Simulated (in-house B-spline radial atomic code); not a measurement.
Ionisation energies with and without relativity, with size and susceptibility from the Dirac run. Dirac energy differences include first-order Breit, QED and recoil terms. NIST's values go from ground level to ground level; the uncertainty of those that are theory runs from under 0.1 % in few-electron ions to several per cent in heavy many-electron ones. Computed with an all-electron radial atomic-structure program (B-spline basis): non-relativistic Hartree-Fock and Dirac-Hartree-Fock, averages of the configuration (point nuclei without relativity, finite nuclei with it).

```tsv
ion	configuration	configuration after	ionisation non-relativistic (eV)	ionisation Dirac Breit and QED (eV)	tabulated value (eV)	tabulated kind	radius at density 0.001 (bohr)	diamagnetic susceptibility (10⁻⁶ cm³/mol)
K	[Ar] 4s1	[Ne] 3s2 3p6	4.006	4.020	4.340664	measured	4.348	-40.347
Se	[Ar] 3d10 4s2 4p4	[Ar] 3d10 4s2 4p3	9.940	9.906	9.752368	measured	4.283	-32.466
Cs	[Xe] 6s1	[Kr] 4d10 5s2 5p6	3.356	3.475	3.893906	measured	4.627	-74.134
Pr	[Xe] 4f3 6s2	[Xe] 4f3 6s1	4.307	4.499	5.4702	semi-empirical	5.459	-76.266
Gd	[Xe] 4f7 5d1 6s2	[Xe] 4f7 5d1 6s1	4.836	5.196	6.1498	measured	5.325	-68.727
Pb	[Xe] 4f14 5d10 6s2 6p2	[Xe] 4f14 5d10 6s2 6p1	6.207	6.155	7.41668	measured	4.8	-59.221
At	[Xe] 4f14 5d10 6s2 6p5	[Xe] 4f14 5d10 6s2 6p4	9.738	9.836	9.31751	measured	4.668	-60.812
Ra	[Rn] 7s2	[Rn] 7s1	3.907	4.351	5.278424	measured	5.572	-92.321
Bh	[Rn] 5f14 6d5 7s2	[Rn] 5f14 6d4 7s2	10.876	7.173	7.7	semi-empirical	4.751	-67.403
```

Run times: 36 timed runs behind this took 0.03 to 3.2 s of wall time each (median 0.57 s), on one thread (processor not recorded).
